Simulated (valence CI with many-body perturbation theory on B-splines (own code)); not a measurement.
**Cn47+: magnetic and hyperfine properties of the levels**

Computed by valence CI with perturbative core correlation (CI+MBPT): five valence electrons over a frozen Dirac-Fock core [Kr] 4d10 4f14, radial functions for each j: 9 s, 9 p, 8 d, 6 f, 3 g, 1 h, with the one-electron correlation potential Σ1, the two-electron term Σ2, the three-electron term Σ3, Breit, model QED; selected CI, second order for the rest (own B-spline code, finite nucleus).

No measured spectrum was set against this ion. As an estimate, large intervals hold to a few tenths of a per cent, small ones and those within an open d or f shell to about a per cent. The list stops below the first excitations out of the core. The start configuration was taken from a lighter ion of the sequence.

A/g_I is the dipole constant over the nuclear g factor μ/I (μ in nuclear magnetons, uniformly magnetised nucleus), B/Q the quadrupole constant per barn. Both hold the static response of the core; the bare values leave it out. Large factors of s and p1/2 electrons are usually good to 5 to 10 %; those of open d and f shells near neutrality can be off by tens of per cent, and small factors of p3/2, d and f electrons come from cancelling terms and can be off by a factor of two or in sign, in half-filled shells by more. B is blank for J = 1/2, where it vanishes, and for nearly pure S terms. Energies count from the lowest level.

Levels are named by their leading jj configuration (3d3/2^4 stands for four electrons in 3d with j = 3/2), which in mixed levels can hold well under half, so a name can repeat and another be missing.

```
                     Level  E (cm⁻¹)      g  A/g_I (MHz)  A/g_I bare  B/Q (MHz/b)  B/Q bare
(5s^2 5p1/2^2 5p3/2) J=3/2         0  1.338        77300       71600       197000    189000
(5s^2 5p1/2^2 5d3/2) J=3/2   1369800  0.789        42800       40300        37300     34000
(5s^2 5p1/2^2 5d5/2) J=5/2   1781300  1.199        13800       13100        24900     21400
(5s^2 5p1/2 5p3/2^2) J=3/2   2120600  1.463      -428000     -417000        11900     11500
(5s^2 5p1/2 5p3/2^2) J=5/2   2155500  1.195       583000      562000          452       492
(5s^2 5p1/2 5p3/2^2) J=1/2   2205300  0.658      2610000     2520000
```

Cost: the calculation behind this needed 2 min of wall time on one thread of Arm Neoverse V1. The host was shared with other jobs, which can slow a run.
